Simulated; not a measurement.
The numbers below are computed, except where a source is named.
Species: S II. Configuration: [Ne] 3s2 3p3 (the NIST ground configuration). Level of theory: non-relativistic Kohn-Sham, RPBE, spin-polarised, spherical densities, point nucleus; open shells are filled with parallel spins first (a radial shooting solver on a logarithmic mesh with Libxc functionals).

Radial electron density D(r) = 4 pi r^2 rho(r):

r (bohr),D(r) (e/bohr),spin D(r)
0.003129,0.2980,-0.0000223
0.003528,0.3740,-0.0000279
0.003977,0.4687,-0.0000347
0.004521,0.5949,-0.0000436
0.005097,0.7425,-0.0000538
0.005747,0.9244,-0.0000660
0.006479,1.148,-0.0000803
0.007364,1.441,-0.0000981
0.008303,1.778,-0.000117
0.009362,2.185,-0.000137
0.01056,2.674,-0.000156
0.012,3.298,-0.000174
0.01353,3.993,-0.000182
0.01525,4.804,-0.000174
0.0172,5.739,-0.000136
0.01954,6.878,-0.0000405
0.02204,8.077,0.000136
0.02484,9.389,0.000446
0.02801,10.79,0.000962
0.03184,12.35,0.00186
0.0359,13.81,0.00320
0.04047,15.20,0.00523
0.04563,16.43,0.00827
0.05145,17.42,0.0127
0.05848,18.11,0.0197
0.06593,18.34,0.0289
0.07434,18.11,0.0417
0.08382,17.45,0.0588
0.09526,16.34,0.0832
0.1074,15.07,0.112
0.1211,13.80,0.148
0.1365,12.73,0.191
0.1552,12.09,0.242
0.175,12.11,0.292
0.1973,12.76,0.339
0.2224,13.93,0.377
0.2528,15.45,0.397
0.285,16.76,0.390
0.3214,17.56,0.352
0.3624,17.54,0.283
0.4118,16.46,0.184
0.4643,14.52,0.0872
0.5236,11.97,0.0117
0.5903,9.209,-0.0119
0.6656,6.674,0.0443
0.7564,4.603,0.211
0.8529,3.422,0.469
0.9616,2.937,0.809
1.084,2.947,1.19
1.232,3.184,1.56
1.389,3.345,1.79
1.567,3.279,1.86
1.766,2.944,1.76
2.007,2.361,1.48
2.263,1.731,1.14
2.552,1.144,0.783
2.877,0.6800,0.484
3.27,0.3475,0.258
3.687,0.1661,0.129
4.157,0.07062,0.0579
4.687,0.02594,0.0222
5.327,0.007389,0.00659
6.007,0.001878,0.00173
6.773,0.0003889,0.000366

D(r) has 3 maxima, at r = 0.0659, 0.340, 1.43 bohr, and minima at 0.164, 1.02 bohr, inside which lie 2.18, 10.37 electrons.

The run behind this took 0.06 s (wall time) on one thread (processor not recorded).
